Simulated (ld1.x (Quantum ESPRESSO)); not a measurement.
# Building the TM potential for copper (PBE, fully relativistic).

ld1.x (Quantum ESPRESSO) 7.5 was run on this input:

```
&input
   title='Cu', zed=29., rel=2, dft='PBE', iswitch=3,
   config='[Ar] 3d10 4s0.5 4p0', rel_dist='average',
   nld=5, rlderiv=1.60, eminld=-11.0, emaxld=5.0, deld=0.04
 /
 &inputp
   pseudotype=2, tm=.true., lloc=0,
   nlcc=.true., new_core_ps=.true.,
   file_pseudopw='Cu.UPF', file_wfcaegen='ae.wfc', file_wfcncgen='nc.wfc', file_beta='beta', file_chi='chi'
 /
3
3P  2  1   6.00   0.00  1.20  1.20  0.0
3D  3  2  10.00   0.00  1.45  1.45  0.0
3S  1  0   2.00   0.00  0.75  0.75  0.0
 &test
   configts(1)='3s2 3p6 3d10 4s0.5 4p0'
 /
```

Command:

```bash
ld1.x < Cu.in > Cu.out
```

Output (shortened: banner, matrices, multipoles, cross overlaps and the repeated all-electron block are left out):

```
Program LD1 v.7.5
     --------------------------- All-electron run ----------------------------

     Cu
     dirac relativistic calculation

     atomic number is 29.00
     dft =PBE   lsd =0 sic =0 latt =0  beta=0.20 tr2=1.0E-14
     Exchange-correlation= PBE
                           (   1   4   3   4   0   0   0)
     mesh =1199 r(mesh) = 100.25372 a.u. xmin = -7.00 dx = 0.01250
     1 Ry =  13.60569312 eV, c = 137.03599908

     n l j   nl                  e(Ry)          e(Ha)          e(eV)
     Spin orbit split results
     1 0 0.5 1S 1( 2.00)      -650.6837      -325.3418     -8853.0023
     2 0 0.5 2S 1( 2.00)       -78.3552       -39.1776     -1066.0773
     2 1 0.5 2P 1( 2.00)       -68.6751       -34.3375      -934.3718
     2 1 1.5 2P 1( 4.00)       -67.1685       -33.5843      -913.8744
     3 0 0.5 3S 1( 2.00)        -8.7282        -4.3641      -118.7528
     3 1 0.5 3P 1( 2.00)        -5.7295        -2.8647       -77.9537
     3 1 1.5 3P 1( 4.00)        -5.5401        -2.7701       -75.3774
     3 2 1.5 3D 1( 4.00)        -0.6831        -0.3416        -9.2945
     3 2 2.5 3D 1( 6.00)        -0.6632        -0.3316        -9.0232
     4 0 0.5 4S 1( 0.50)        -0.5951        -0.2976        -8.0973
     4 1 0.5 4P 1( 0.00)        -0.2544        -0.1272        -3.4618
     4 1 1.5 4P 1( 0.00)        -0.2498        -0.1249        -3.3992
     Averaged results
     1 0     1S 1( 2.00)      -650.6837      -325.3418     -8853.0023
     2 0     2S 1( 2.00)       -78.3552       -39.1776     -1066.0773
     2 1     2P 1( 6.00)       -67.6707       -33.8354      -920.7069
     3 0     3S 1( 2.00)        -8.7282        -4.3641      -118.7528
     3 1     3P 1( 6.00)        -5.6033        -2.8016       -76.2362
     3 2     3D 1(10.00)        -0.6712        -0.3356        -9.1317
     4 0     4S 1( 0.50)        -0.5951        -0.2976        -8.0973
     4 1     4P 1( 0.00)        -0.2514        -0.1257        -3.4201

     final scf error:  6.9E-15 reached in  25 iterations

     Etot =   -3309.574473 Ry,   -1654.787237 Ha,  -45029.054654 eV

     Ekin =    3366.945353 Ry,    1683.472677 Ha,   45809.625240 eV
     Encl =   -7969.287229 Ry,   -3984.643614 Ha, -108427.676444 eV
     Eh   =    1427.799810 Ry,     713.899905 Ha,   19426.206057 eV
     Exc  =    -135.032408 Ry,     -67.516204 Ha,   -1837.209508 eV

     normalization and overlap integrals

     s(1S/1S) =  1.000000  <r> =   0.0521  <r2> =    0.0037  r(max) =   0.0341
     s(2S/2S) =  1.000000  <r> =   0.2350  <r2> =    0.0652  r(max) =   0.1960
     s(2P/2P) =  1.000000  <r> =   0.2041  <r2> =    0.0512  r(max) =   0.1565
     s(2P/2P) =  1.000000  <r> =   0.2074  <r2> =    0.0528  r(max) =   0.1585
     s(3S/3S) =  1.000000  <r> =   0.7122  <r2> =    0.5869  r(max) =   0.6112
     s(3P/3P) =  1.000000  <r> =   0.7427  <r2> =    0.6533  r(max) =   0.6112
     s(3P/3P) =  1.000000  <r> =   0.7535  <r2> =    0.6725  r(max) =   0.6189
     s(3D/3D) =  1.000000  <r> =   1.0242  <r2> =    1.4730  r(max) =   0.6036
     s(3D/3D) =  1.000000  <r> =   1.0355  <r2> =    1.5097  r(max) =   0.6036
     s(4S/4S) =  1.000000  <r> =   2.7471  <r2> =    8.8051  r(max) =   2.1874
     s(4P/4P) =  1.000000  <r> =   3.9462  <r2> =   18.4863  r(max) =   3.0655
     s(4P/4P) =  1.000000  <r> =   3.9979  <r2> =   18.9574  r(max) =   3.1040

     ------------------------ End of All-electron run ------------------------

     --------------------- Generating NC pseudopotential ---------------------

      Generating local pot.: lloc=0, matching radius rcloc =   0.7500

      Computing core charge for nlcc:

       r > 0.33 : true rho core
      Core charge pseudized with two Bessel functions
      Integrated core pseudo-charge :   8.02

     Fully relativistic calculation: |psi|^2

     Wfc 3P LC norm =  0.99959337 SC norm =  0.00040642 missing  0.00000021

     Wfc 3P LC norm =  0.99960264 SC norm =  0.00039656 missing  0.00000080

     Wfc 3D LC norm =  0.99975043 SC norm =  0.00024954 missing  0.00000004

     Wfc 3D LC norm =  0.99975369 SC norm =  0.00024024 missing  0.00000608

      Wfc   3P  rcut= 1.200  Using Troullier-Martins method

      Wfc   3P  rcut= 1.200  Using Troullier-Martins method

      Wfc   3D  rcut= 1.466  Using Troullier-Martins method

      Wfc   3D  rcut= 1.466  Using Troullier-Martins method

     ------------------- End of pseudopotential generation -------------------

     Computing logarithmic derivative in   1.59038
     Computing logarithmic derivative in   1.59038
     Computing the partial wave expansion
       no projector for channel:   0
     R is outside the sphere for l=    1 j= 0.50
     R is outside the sphere for l=    1 j= 1.50
     R is outside the sphere for l=    2 j= 1.50
     R is outside the sphere for l=    2 j= 2.50

     ---------------------- Testing the pseudopotential ----------------------

     Cu
     dirac relativistic calculation

     atomic number is 29.00   valence charge is 19.00
     dft =PBE   lsd =0 sic =0 latt =0  beta=0.20 tr2=1.0E-14
     mesh =1199 r(mesh) = 100.25372 xmin = -7.00 dx = 0.01250

     n l  j  nl             e AE (Ry)       e PS (Ry)    De AE-PS (Ry)
     1 0 0.5 3S   1( 2.00)       -8.72817       -8.72845        0.00027
     2 1 0.5 3P   1( 2.00)       -5.72949       -5.72949       -0.00000
     2 1 1.5 3P   1( 4.00)       -5.54014       -5.54015        0.00001
     3 2 1.5 3D   1( 4.00)       -0.68313       -0.68313       -0.00000
     3 2 2.5 3D   1( 6.00)       -0.66319       -0.66320        0.00001
     2 0 0.5 4S   1( 0.50)       -0.59514       -0.59989        0.00474
     3 1 0.5 4P   1( 0.00)       -0.25444       -0.25502        0.00058
     3 1 1.5 4P   1( 0.00)       -0.24984       -0.25047        0.00063

     eps = 1.6E-15  iter = 14

     Etot =   -3309.574473 Ry,   -1654.787237 Ha,  -45029.054654 eV
     Etotps =  -429.201600 Ry,    -214.600800 Ha,   -5839.585254 eV

     Ekin =     205.427642 Ry,     102.713821 Ha,    2794.985457 eV
     Encl =    -826.648863 Ry,    -413.324432 Ha,  -11247.130754 eV
     Ehrt =     336.412413 Ry,     168.206206 Ha,    4577.124052 eV
     Ecxc =     -84.531193 Ry,     -42.265597 Ha,   -1150.105474 eV
     (Ecc =     -45.236023 Ry,     -22.618012 Ha,    -615.467452 eV)
     Epseu=     -59.861598 Ry,     -29.930799 Ha,    -814.458535 eV

     ---------------------- End of pseudopotential test ----------------------
```

ld1.x takes every shell without a wave as core, so the model core holds the 4s electrons as well and exchange and correlation see them twice. This cancels in the reference configuration, but the file is broken for other ones, and its errors say nothing about a proper core correction.

Generation and configuration tests took about 1.9 s on one core of a shared server CPU.

Transferability test of the new file with ld1.x, input:

```
&input
   title='Cu', zed=29., rel=2, dft='PBE', iswitch=2,
   config='[Ar] 3d10 4s0.5 4p0', rel_dist='average'
 /
 &test
   file_pseudo='Cu.UPF', nconf=8,
   configts(1)='3s2 3p6 3d10 4s0.5 4p0',
   configts(2)='3s2 3p6 3d10 4s1 4p0',
   configts(3)='3s2 3p6 3d10 4s0 4p0',
   configts(4)='3s2 3p6 3d9 4s0 4p0',
   configts(5)='3s1 3p6 3d10 4s1 4p0',
   configts(6)='3s2 3p6 3d9 4s1 4p0',
   configts(7)='3s2 3p6 3d7 4s0 4p0',
   configts(8)='3s2 3p6 3d8 4s0 4p0'
 /
```

```bash
ld1.x < Cu.test.in > Cu.test.out
```

Pseudopotential blocks of its output, shortened (energy terms left out):

```
     ---------------------- Testing the pseudopotential ----------------------

     n l  j  nl             e AE (Ry)       e PS (Ry)    De AE-PS (Ry)
     1 0 0.5 3S   1( 2.00)       -8.72817       -8.72845        0.00027
     2 1 0.5 3P   1( 2.00)       -5.72949       -5.72949       -0.00000
     2 1 1.5 3P   1( 4.00)       -5.54014       -5.54015        0.00001
     3 2 1.5 3D   1( 4.00)       -0.68313       -0.68313       -0.00000
     3 2 2.5 3D   1( 6.00)       -0.66319       -0.66320        0.00001
     2 0 0.5 4S   1( 0.50)       -0.59514       -0.59989        0.00474
     3 1 0.5 4P   1( 0.00)       -0.25444       -0.25502        0.00058
     3 1 1.5 4P   1( 0.00)       -0.24984       -0.25047        0.00063

     eps = 4.8E-15  iter = 14

     Etot =   -3309.574474 Ry,   -1654.787237 Ha,  -45029.054654 eV
     Etotps =  -429.201599 Ry,    -214.600800 Ha,   -5839.585249 eV

     ---------------------- End of pseudopotential test ----------------------

          ---------------------- Testing the pseudopotential ----------------------

     n l  j  nl             e AE (Ry)       e PS (Ry)    De AE-PS (Ry)
     1 0 0.5 3S   1( 2.00)       -8.42828       -8.42489       -0.00339
     2 1 0.5 3P   1( 2.00)       -5.42864       -5.42504       -0.00359
     2 1 1.5 3P   1( 4.00)       -5.23897       -5.23546       -0.00352
     3 2 1.5 3D   1( 4.00)       -0.38235       -0.37798       -0.00437
     3 2 2.5 3D   1( 6.00)       -0.36251       -0.35816       -0.00434
     2 0 0.5 4S   1( 1.00)       -0.33881       -0.33822       -0.00059
     3 1 0.5 4P   1( 0.00)       -0.05300       -0.04831       -0.00468
     3 1 1.5 4P   1( 0.00)       -0.05044       -0.04579       -0.00465

     eps = 7.0E-15  iter = 15

     Etot =   -3309.806908 Ry,   -1654.903454 Ha,  -45032.217090 eV
     Etotps =  -429.435061 Ry,    -214.717530 Ha,   -5842.761653 eV
     dEtot_ae =      -0.232435 Ry
     dEtot_ps =      -0.233461 Ry,   Delta E=       0.001027 Ry

     ---------------------- End of pseudopotential test ----------------------

          ---------------------- Testing the pseudopotential ----------------------

     n l  j  nl             e AE (Ry)       e PS (Ry)    De AE-PS (Ry)
     1 0 0.5 3S   1( 2.00)       -9.06162       -9.06538        0.00376
     2 1 0.5 3P   1( 2.00)       -6.06391       -6.06731        0.00340
     2 1 1.5 3P   1( 4.00)       -5.87488       -5.87822        0.00334
     3 2 1.5 3D   1( 4.00)       -1.01595       -1.02031        0.00436
     3 2 2.5 3D   1( 6.00)       -0.99589       -1.00024        0.00435
     2 0 0.5 4S   1( 0.00)       -0.87403       -0.88430        0.01027  !
     3 1 0.5 4P   1( 0.00)       -0.48588       -0.49471        0.00883  !
     3 1 1.5 4P   1( 0.00)       -0.47925       -0.48834        0.00909  !

     eps = 2.0E-15  iter = 13

     Etot =   -3309.207997 Ry,   -1654.603998 Ha,  -45024.068481 eV
     Etotps =  -428.831413 Ry,    -214.415706 Ha,   -5834.548606 eV
     dEtot_ae =       0.366477 Ry
     dEtot_ps =       0.370186 Ry,   Delta E=      -0.003709 Ry

     ---------------------- End of pseudopotential test ----------------------

          ---------------------- Testing the pseudopotential ----------------------

     n l  j  nl             e AE (Ry)       e PS (Ry)    De AE-PS (Ry)
     1 0 0.5 3S   1( 2.00)      -10.30828      -10.31925        0.01097  !
     2 1 0.5 3P   1( 2.00)       -7.30182       -7.31248        0.01066  !
     2 1 1.5 3P   1( 4.00)       -7.11059       -7.12126        0.01067  !
     3 2 1.5 3D   1( 3.60)       -2.19072       -2.19833        0.00760  !
     3 2 2.5 3D   1( 5.40)       -2.16867       -2.17630        0.00763  !
     2 0 0.5 4S   1( 0.00)       -1.64228       -1.66227        0.01999  !
     3 1 0.5 4P   1( 0.00)       -1.13644       -1.15491        0.01847  !
     3 1 1.5 4P   1( 0.00)       -1.12402       -1.14308        0.01906  !

     eps = 1.4E-15  iter = 12

     Etot =   -3307.640043 Ry,   -1653.820021 Ha,  -45002.735383 eV
     Etotps =  -427.257113 Ry,    -213.628557 Ha,   -5813.129168 eV
     dEtot_ae =       1.934431 Ry
     dEtot_ps =       1.944486 Ry,   Delta E=      -0.010055 Ry

     ---------------------- End of pseudopotential test ----------------------

          ---------------------- Testing the pseudopotential ----------------------

     n l  j  nl             e AE (Ry)       e PS (Ry)    De AE-PS (Ry)
     1 0 0.5 3S   1( 1.00)       -9.60049       -9.62808        0.02759  !
     2 1 0.5 3P   1( 2.00)       -6.59239       -6.61727        0.02488  !
     2 1 1.5 3P   1( 4.00)       -6.39975       -6.42355        0.02380  !
     3 2 1.5 3D   1( 4.00)       -1.47038       -1.47512        0.00474
     3 2 2.5 3D   1( 6.00)       -1.44814       -1.45272        0.00458
     2 0 0.5 4S   1( 1.00)       -1.00529       -1.01243        0.00714  !
     3 1 0.5 4P   1( 0.00)       -0.57245       -0.57445        0.00199
     3 1 1.5 4P   1( 0.00)       -0.56411       -0.56632        0.00221

     eps = 5.1E-15  iter = 10

     Etot =   -3300.823192 Ry,   -1650.411596 Ha,  -44909.987408 eV
     Etotps =  -420.440158 Ry,    -210.220079 Ha,   -5720.379773 eV
     dEtot_ae =       8.751281 Ry
     dEtot_ps =       8.761441 Ry,   Delta E=      -0.010160 Ry

     ---------------------- End of pseudopotential test ----------------------

          ---------------------- Testing the pseudopotential ----------------------

     n l  j  nl             e AE (Ry)       e PS (Ry)    De AE-PS (Ry)
     1 0 0.5 3S   1( 2.00)       -9.50735       -9.51027        0.00291
     2 1 0.5 3P   1( 2.00)       -6.50044       -6.50320        0.00276
     2 1 1.5 3P   1( 4.00)       -6.30890       -6.31183        0.00293
     3 2 1.5 3D   1( 3.60)       -1.39893       -1.39739       -0.00154
     3 2 2.5 3D   1( 5.40)       -1.37715       -1.37568       -0.00147
     2 0 0.5 4S   1( 1.00)       -0.99911       -1.00723        0.00812  !
     3 1 0.5 4P   1( 0.00)       -0.57037       -0.57287        0.00250
     3 1 1.5 4P   1( 0.00)       -0.56215       -0.56480        0.00265

     eps = 6.4E-15  iter = 19

     Etot =   -3308.955862 Ry,   -1654.477931 Ha,  -45020.638022 eV
     Etotps =  -428.586501 Ry,    -214.293250 Ha,   -5831.216403 eV
     dEtot_ae =       0.618611 Ry
     dEtot_ps =       0.615099 Ry,   Delta E=       0.003512 Ry

     ---------------------- End of pseudopotential test ----------------------

          ---------------------- Testing the pseudopotential ----------------------

     n l  j  nl             e AE (Ry)       e PS (Ry)    De AE-PS (Ry)
     1 0 0.5 3S   1( 2.00)      -13.50560      -13.52070        0.01510  !
     2 1 0.5 3P   1( 2.00)      -10.46948      -10.48510        0.01562  !
     2 1 1.5 3P   1( 4.00)      -10.26903      -10.28546        0.01643  !
     3 2 1.5 3D   1( 2.80)       -5.22910       -5.21048       -0.01862  !
     3 2 2.5 3D   1( 4.20)       -5.20268       -5.18444       -0.01824  !
     2 0 0.5 4S   1( 0.00)       -3.53858       -3.58534        0.04676  !
     3 1 0.5 4P   1( 0.00)       -2.83630       -2.87621        0.03992  !
     3 1 1.5 4P   1( 0.00)       -2.81094       -2.85230        0.04136  !

     eps = 2.4E-15  iter =  9

     Etot =   -3300.383724 Ry,   -1650.191862 Ha,  -44904.008138 eV
     Etotps =  -420.000240 Ry,    -210.000120 Ha,   -5714.394371 eV
     dEtot_ae =       9.190749 Ry
     dEtot_ps =       9.201360 Ry,   Delta E=      -0.010610 Ry

     ---------------------- End of pseudopotential test ----------------------

          ---------------------- Testing the pseudopotential ----------------------

     n l  j  nl             e AE (Ry)       e PS (Ry)    De AE-PS (Ry)
     1 0 0.5 3S   1( 2.00)      -11.80769      -11.82467        0.01698  !
     2 1 0.5 3P   1( 2.00)       -8.78782       -8.80476        0.01693  !
     2 1 1.5 3P   1( 4.00)       -8.59274       -8.60993        0.01720  !
     3 2 1.5 3D   1( 3.20)       -3.60917       -3.61217        0.00299
     3 2 2.5 3D   1( 4.80)       -3.58500       -3.58813        0.00313
     2 0 0.5 4S   1( 0.00)       -2.53746       -2.56958        0.03212  !
     3 1 0.5 4P   1( 0.00)       -1.92780       -1.95624        0.02844  !
     3 1 1.5 4P   1( 0.00)       -1.90908       -1.93846        0.02938  !

     eps = 9.0E-15  iter = 10

     Etot =   -3304.772160 Ry,   -1652.386080 Ha,  -44963.715854 eV
     Etotps =  -424.382862 Ry,    -212.191431 Ha,   -5774.022991 eV
     dEtot_ae =       4.802313 Ry
     dEtot_ps =       4.818737 Ry,   Delta E=      -0.016424 Ry

     ---------------------- End of pseudopotential test ----------------------
```
